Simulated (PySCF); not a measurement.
## A survey of ³³S NMR shifts

PySCF 2.14.0 with density-fitted response routines calculation with GFN2-xTB structure and GIAO PBE0/pcSseg-1 shieldings; single conformer, averaged over atoms made equivalent by symmetry, fast rotation or ring inversion, isolated molecule, no relativistic terms.

Shieldings were converted by a linear fit to measured shifts: ³³S (scatter 33.3 ppm rms vs sulfate, solution or neat liquid). Occasional misses reach two or three times the rms, and more in compound classes unlike the fitted ones.

Task: Give the ³³S shifts of `CSc1snnc1[SiH3]`.

Result: 
```json
{"compound": "[CH3:1][S:2][c:3]1[s:4][n:5][n:6][c:7]1[SiH3:8]", "environment": "S4: aromatic ring sulfur", "δ (ppm)": "190"}
{"compound": "[CH3:1][S:2][c:3]1[s:4][n:5][n:6][c:7]1[SiH3:8]", "environment": "S2: sulfide sulfur", "δ (ppm)": "-278"}
```

Task: Order these by ³³S shift, lowest first.
A. C=C[P@@]1(=S)C[C@H]1C
B. C=CC(C)(C)O[SiH2]SC
C. CC(C)/C([SiH3])=C/[S@](C)=O
D. CCC[C@@H]1CS[C@H]1O[SiH3]
E. C=CSCO[Si](C)(C)C
F. CC[SiH2]SC(C)(C)C=O

Result: A (-648 ppm, sulfur bonded to P), B (-491 ppm, sulfur bonded to C, Si), F (-378 ppm, sulfur bonded to C, Si), D (-283 ppm, sulfide sulfur), E (-214 ppm, sulfide sulfur), C (-32 ppm, sulfoxide sulfur).

Run times: 7 timed runs behind this (PBE0/pcSseg-1 NMR shielding; inputs of 14 to 23 atoms) needed 54 s to 2.3 min of wall time each (median 1.9 min), on one thread of Arm Neoverse N1 or Arm Neoverse V1 (where recorded). Some hosts were shared with other jobs.
